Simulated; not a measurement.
Input:

Input:
```yaml
crystal:
  periodic: [false, false, false]
  atoms:
    - {symbol: O, position_ang: [-1.82107467, -0.25968303, 0.01008893]}
    - {symbol: B, position_ang: [-0.82446593, 0.47714154, -0.51343652]}
    - {symbol: B, position_ang: [0.72059215, 0.06902151, 0.02539091]}
    - {symbol: O, position_ang: [1.88599578, -0.08166887, 0.29493958]}
basis:
  gaussian:
    orbitals: def2-TZVP
hamiltonian:
  xc: b3lyp
  dispersion: d3bj
magnetization: {spin_polarized: true, initial_magnetization: 2}
phonons: {temperatures: {t_min: 298.15, t_max: 298.15, t_step: 100}}
```

### Question
Predict the final energy.

### Answer
-200.15466 Eh (unrestricted B3LYP-D3(BJ)/def2-TZVP) for the bent triplet of B2O2, ⟨S²⟩ = 2.005. This is an excited state: the ground state is the linear singlet O=B–B=O. The basis has 124 functions.
